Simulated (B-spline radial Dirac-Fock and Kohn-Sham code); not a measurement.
Binding energies of Cm at several levels of theory

System: atomic curium in the configuration [Rn] 5f7 6d1 7s2.

The density-functional columns are spherical, spin-unpolarised Dirac-Kohn-Sham results without Breit or QED terms: −ε is minus the orbital energy of the initial state and ΔSCF the difference of two total energies, and "half-occupied" is minus the orbital energy with half an electron removed (Slater transition state). The reference in the last column comes from multi-electron Dirac-Fock with separately optimised hole states, Breit and Lamb-shift corrections added in first order. All numbers are from a radial finite-basis atomic code, in eV; a selection of levels is shown. The Kohn-Sham columns are given as differences from the reference. For the 1s level of heavy atoms much of the gap between ΔSCF and the reference is the Breit and QED part, -855.9 eV here; for other levels the error of the functional can be larger.

| level | LDA −ε − DF | LDA ΔSCF − DF | LDA half-occupied − DF | PBE −ε − DF | PBE ΔSCF − DF | Dirac-Fock |
| --- | --- | --- | --- | --- | --- | --- |
| 1s | +31.0 | +856.4 | +858.0 | +123.6 | +952.4 | 128238.2 |
| 2s | -183.6 | -25.4 | -25.6 | -168.0 | -10.2 | 24540.5 |
| 2p1/2 | -102.0 | +107.8 | +107.6 | -93.9 | +115.8 | 23660.7 |
| 2p3/2 | -153.7 | +3.6 | +3.4 | -150.5 | +6.5 | 18978.4 |
| 3s | -119.2 | -72.8 | -73.0 | -114.9 | -68.8 | 6354.1 |
| 3p1/2 | -92.5 | -41.6 | -41.8 | -90.5 | -39.8 | 5955.4 |
| 3p3/2 | -95.3 | -52.9 | -53.1 | -94.6 | -52.4 | 4855.5 |
| 3d3/2 | -69.9 | -18.0 | -18.2 | -70.0 | -18.2 | 4235.7 |
| 3d5/2 | -73.4 | -24.2 | -24.4 | -73.5 | -24.5 | 4020.7 |
| 4s | -70.8 | -51.3 | -51.5 | -68.7 | -49.3 | 1700.2 |
| 4p1/2 | -59.4 | -39.8 | -39.9 | -58.3 | -38.8 | 1517.6 |
| 4p3/2 | -57.9 | -40.5 | -40.7 | -56.9 | -39.6 | 1222.1 |
| 4d3/2 | -42.5 | -24.9 | -25.1 | -42.3 | -24.8 | 933.0 |
| 4d5/2 | -42.3 | -25.3 | -25.4 | -42.0 | -25.1 | 879.5 |
| 4f5/2 | -20.6 | -2.6 | -2.8 | -21.0 | -3.0 | 497.0 |
| 4f7/2 | -21.1 | -3.3 | -3.5 | -21.4 | -3.7 | 483.0 |
| 5s | -26.5 | -17.4 | -17.5 | -26.7 | -17.6 | 398.2 |
| 5p1/2 | -20.5 | -11.6 | -11.7 | -20.9 | -12.0 | 323.1 |
| 5p3/2 | -21.8 | -13.8 | -13.9 | -21.7 | -13.7 | 250.7 |
| 5d3/2 | -11.0 | -3.5 | -3.6 | -11.0 | -3.6 | 138.0 |
| 5d5/2 | -11.0 | -3.7 | -3.8 | -11.0 | -3.7 | 127.1 |
| 5f | -2.9 | +2.8 | +2.7 | -3.0 | +2.6 | 9.69 |
| 6s | -8.1 | -2.7 | -2.8 | -8.3 | -3.0 | 63.86 |
| 6p1/2 | -4.2 | +0.8 | +0.7 | -4.5 | +0.5 | 39.50 |
| 6p3/2 | -3.9 | +0.7 | +0.6 | -4.1 | +0.5 | 27.24 |
| 6d | -2.1 | +1.1 | +1.0 | -2.3 | +0.9 | 4.34 |
| 7s | -0.9 | +1.8 | +1.7 | -1.1 | +1.5 | 5.59 |

Values without a named source are computed, but for edge energies of neutral atoms, which are taken from tables.
